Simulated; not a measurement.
## Nudged elastic band run: CH4AsFS

Input:

```yaml
crystal:
  periodic: [false, false, false]
  atoms:
    - { symbol: F, position_ang: [-0.992698, 0.903748, 0.604755] }
    - { symbol: C, position_ang: [0.13891, 0.41699, -0.005186] }
    - { symbol: S, position_ang: [1.420799, -0.035523, 1.201482] }
    - { symbol: As, position_ang: [-0.248275, -1.196969, -1.146928] }
    - { symbol: H, position_ang: [0.526965, 1.201885, -0.673797] }
    - { symbol: H, position_ang: [1.738353, 1.228979, 1.568354] }
    - { symbol: H, position_ang: [-0.90562, -1.957039, 0.005372] }
    - { symbol: H, position_ang: [-1.586334, -0.619271, -1.609853] }
basis:
  gaussian: { orbitals: def2-SVP }
hamiltonian:
  xc: b3lyp
  dispersion: d4
neb:
  order_check: false
  images: 5
  f_tol: 0.05
  max_iterations: 60
  final_atoms:
    - { symbol: F, position_ang: [-0.98031045, 1.13668257, 1.00955076] }
    - { symbol: C, position_ang: [-0.12628171, 0.5678154, 0.08657671] }
    - { symbol: S, position_ang: [1.32067493, -0.18466528, 0.87516378] }
    - { symbol: As, position_ang: [-1.20510348, -0.7764514, -0.95525295] }
    - { symbol: H, position_ang: [0.19569434, 1.35861016, -0.60954888] }
    - { symbol: H, position_ang: [1.89345976, 0.97261935, 1.293924] }
    - { symbol: H, position_ang: [-0.98513098, -1.9033455, 0.05638636] }
    - { symbol: H, position_ang: [-0.0209024, -1.2284653, -1.81260077] }
  initial_path:
    images:
      - { positions_ang: [[-0.992698, 0.903748, 0.604755], [0.13891, 0.41699, -0.005186], [1.420799, -0.035523, 1.201482], [-0.248275, -1.196969, -1.146928], [0.526965, 1.201885, -0.673797], [1.738353, 1.228979, 1.568354], [-0.90562, -1.957039, 0.005372], [-1.586334, -0.619271, -1.609853]] }
      - { positions_ang: [[-0.96805083, 0.93406026, 0.67389265], [0.08553762, 0.41016944, 0.00510703], [1.3866799, -0.07610264, 1.15643661], [-0.4212974, -1.18368239, -1.05528595], [0.47412994, 1.1641153, -0.70321205], [1.7200539, 1.20758287, 1.53317031], [-0.74367579, -2.00910344, 0.12297748], [-1.44127733, -0.5042394, -1.78888708]] }
      - { positions_ang: [[-0.94340367, 0.96437252, 0.7430303], [0.03216523, 0.40334889, 0.01540007], [1.35256079, -0.11668228, 1.11139122], [-0.59431979, -1.17039579, -0.9636439], [0.42129489, 1.1263456, -0.73262711], [1.70175479, 1.18618675, 1.49798661], [-0.58173158, -2.06116789, 0.24058296], [-1.29622066, -0.3892078, -1.96792115]] }
      - { positions_ang: [[-0.9187565, 0.99468477, 0.81216794], [-0.02120715, 0.39652833, 0.0256931], [1.31844169, -0.15726192, 1.06634583], [-0.76734219, -1.15710918, -0.87200185], [0.36845983, 1.08857591, -0.76204216], [1.68345569, 1.16479062, 1.46280292], [-0.41978736, -2.11323233, 0.35818843], [-1.151164, -0.2741762, -2.14695523]] }
      - { positions_ang: [[-0.93927449, 1.04201737, 0.87796222], [-0.056232, 0.45362402, 0.04598764], [1.3191861, -0.16639637, 1.00261848], [-0.91326262, -1.03022325, -0.89975222], [0.31087133, 1.17858732, -0.71121107], [1.75345705, 1.10073353, 1.40650994], [-0.60823524, -2.04327006, 0.25758774], [-0.77441013, -0.59227257, -2.03550374]] }
      - { positions_ang: [[-0.95979247, 1.08934997, 0.94375649], [-0.09125685, 0.51071971, 0.06628218], [1.31993052, -0.17553083, 0.93889113], [-1.05918305, -0.90333733, -0.92750259], [0.25328283, 1.26859874, -0.66037998], [1.8234584, 1.03667644, 1.35021697], [-0.79668311, -1.97330778, 0.15698705], [-0.39765627, -0.91036893, -1.92405225]] }
      - { positions_ang: [[-0.98031045, 1.13668257, 1.00955076], [-0.12628171, 0.5678154, 0.08657671], [1.32067493, -0.18466528, 0.87516378], [-1.20510348, -0.7764514, -0.95525295], [0.19569434, 1.35861016, -0.60954888], [1.89345976, 0.97261935, 1.293924], [-0.98513098, -1.9033455, 0.05638636], [-0.0209024, -1.2284653, -1.81260077]] }
```

Launched with:

```bash
$ dft run input.yaml --threads 2 --pin off --max-ram 3072MiB --backend cpu --events-out ev --progress --plain --runs-dir out
```

Output, in part (warnings, iteration lines, the closing report on the highest movable image, with atoms numbered from 0):

```
NEB end point (image 0): max|allowed force component| = 1.224e-2 eV/Å (the criterion of neb.relax_end_points is 1.000e-2)
NEB end point (image 6): max|allowed force component| = 5.781e-3 eV/Å (the criterion of neb.relax_end_points is 1.000e-2)
NEB iter   1: max|band force component| = 1.169e1 eV/Å  barrier→ = 3.5048 eV  barrier← = 3.5003 eV  Δτ_max = 0.2000 Å  (181 SCF iters)
NEB iter   2: max|band force component| = 4.216e0 eV/Å  barrier→ = 2.6633 eV  barrier← = 2.6589 eV  Δτ_max = 0.2000 Å  (151 SCF iters)
NEB iter   3: max|band force component| = 1.440e0 eV/Å  barrier→ = 2.0242 eV  barrier← = 2.0197 eV  Δτ_max = 0.2000 Å  (144 SCF iters)
NEB iter   4: max|band force component| = 1.276e0 eV/Å  barrier→ = 1.3636 eV  barrier← = 1.3591 eV  Δτ_max = 0.1253 Å  (144 SCF iters)
NEB iter   5: max|band force component| = 8.600e-1 eV/Å  barrier→ = 1.4029 eV  barrier← = 1.3985 eV  Δτ_max = 0.0651 Å  (147 SCF iters)
NEB iter   6: max|band force component| = 2.119e0 eV/Å  barrier→ = 1.4371 eV  barrier← = 1.4327 eV  CI = image 2  Δτ_max = 0.1959 Å  (140 SCF iters)
NEB iter   7: max|band force component| = 5.756e-1 eV/Å  barrier→ = 1.8764 eV  barrier← = 1.8719 eV  CI = image 2  Δτ_max = 0.0855 Å  (151 SCF iters)
NEB iter   8: max|band force component| = 2.038e-1 eV/Å  barrier→ = 1.8420 eV  barrier← = 1.8375 eV  CI = image 2  Δτ_max = 0.0225 Å  (142 SCF iters)
NEB iter   9: max|band force component| = 9.736e-2 eV/Å  barrier→ = 1.8437 eV  barrier← = 1.8392 eV  CI = image 2  Δτ_max = 0.0170 Å  (143 SCF iters)
NEB iter  10: max|band force component| = 4.713e-2 eV/Å  barrier→ = 1.8430 eV  barrier← = 1.8385 eV  CI = image 2  Δτ_max = 0.0000 Å  (251 SCF iters)
Total energy: -75481.26548031 eV, -2773.8853433620 hartree
Atom 0 at    -0.766032     1.247303     0.911532 Å, force     0.001765    -0.017353    -0.009701 eV/Å
Atom 1 at     0.070616     0.561356     0.063411 Å, force     0.001945     0.012509     0.018499 eV/Å
Atom 2 at     1.550473    -0.016147     0.965420 Å, force     0.012202     0.004264     0.009812 eV/Å
Atom 3 at    -0.728851    -0.996171    -0.774747 Å, force    -0.010678     0.003818     0.012821 eV/Å
Atom 4 at     0.343440     1.240335    -0.759440 Å, force    -0.007763    -0.006674    -0.015630 eV/Å
Atom 5 at     1.663257     1.100274     1.731527 Å, force    -0.007035    -0.006631    -0.013241 eV/Å
Atom 6 at    -0.754998    -2.285831    -0.049281 Å, force    -0.002752    -0.000518    -0.002414 eV/Å
Atom 7 at    -1.285806    -0.908319    -2.144223 Å, force     0.012316     0.010585    -0.000146 eV/Å
Dipole moment:     0.058768     0.036558    -0.198733 e Å
```

The run converged. Neighbouring images differ by up to 1.5 eV, so the band resolves the path poorly. A vibrational analysis at the climbing image gives one clearly imaginary mode, 940i cm⁻¹: a first-order saddle point.

Final band (atoms are numbered from 1 in the order of the input):

```json
{"image": "0", "path coordinate (Å)": "0.00", "energy (eV)": "0.00", "height of As4 over the plane of its neighbours (Å)": "0.91"}
{"image": "1", "path coordinate (Å)": "0.68", "energy (eV)": "0.34", "height of As4 over the plane of its neighbours (Å)": "0.68"}
{"image": "2", "path coordinate (Å)": "1.36", "energy (eV)": "1.84", "height of As4 over the plane of its neighbours (Å)": "-0.01"}
{"image": "3", "path coordinate (Å)": "1.94", "energy (eV)": "0.45", "height of As4 over the plane of its neighbours (Å)": "-0.64"}
{"image": "4", "path coordinate (Å)": "2.51", "energy (eV)": "0.07", "height of As4 over the plane of its neighbours (Å)": "-0.87"}
{"image": "5", "path coordinate (Å)": "3.09", "energy (eV)": "0.02", "height of As4 over the plane of its neighbours (Å)": "-0.89"}
{"image": "6", "path coordinate (Å)": "3.67", "energy (eV)": "0.00", "height of As4 over the plane of its neighbours (Å)": "-0.89"}
```

The run took 77 s on 2 threads of Intel(R) Xeon(R) Gold 6455B (Sapphire Rapids), on a shared host, peak memory 0.24 GiB.
